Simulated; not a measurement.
Q: Name a neutral molecule of C, S and H with LUMO energy (ωB97M-V/def2-TZVPP) between 1.95 and 2.25 eV and HOMO–LUMO gap (B3LYP/def2-TZVPP) between 6.15 and 6.45 eV (PBE0-D4/def2-TZVP geometry).

A: `CCCCSCCCC` (2.22 eV, 6.42 eV); `SCCCS` (1.97 eV, 6.40 eV); `CCSSCC` (2.04 eV, 6.17 eV); `CCCSSCCC` (2.00 eV, 6.16 eV); `C1SCSCS1` (2.11 eV, 6.22 eV). Other molecules can fit too; these were computed, each in one conformer that needn't be the lowest.

B3LYP here is the variant with VWN-RPA as its local correlation; programs differ in this.

Wall times of runs on species here: PBE0-D4/def2-TZVP vibrational analysis (3 runs), 48 s to 2.4 min each. They ran on 2 to 4 threads of AMD EPYC 7R13 or Intel Xeon 6975P-C, plus one NVIDIA H100 GPU for 2 of the runs. Shared hosts and GPUs; development build.
